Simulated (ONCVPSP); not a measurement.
## copper (Cu): ONCV pseudisation with PBE, scalar-relativistic reference atom.

ONCVPSP 4.0.1 input, shortened (lines: element, Z, core and valence counts, functional; n l f; lmax; l rc ep ncon nbas qcut; lloc lpopt rc5 dvloc0; l nproj debl; icmod fcfact rcfact), PBE, scalar-relativistic:

```
  Cu 29.00    3    4        4      upf
    1    0    2.00
    2    0    2.00
    2    1    6.00
    3    0    2.00
    3    1    6.00
    3    2   10.00
    4    0    1.00
    2
    0    1.35    0.00    4    6    9.80
    1    1.20    0.00    4    8    9.80
    2    1.35    0.00    3    8   12.20
    4    1    1.00    0.00
    0    2    2.10
    1    1    1.20
    2    2    1.90
    1    0.45    0.00
```

**Question.** Does the generator finish with these settings?

**Answer.** No. ONCVPSP 4.0.1 stopped with "test_data: must have ncon+3 <= nbas <= ncon+5, l= 0": the input breaks a rule of the program on the basis size: nbas must lie between ncon + 3 and ncon + 5.

Cost: the ONCVPSP run behind this lasted 0.01 s of wall time on one thread (processor not recorded).
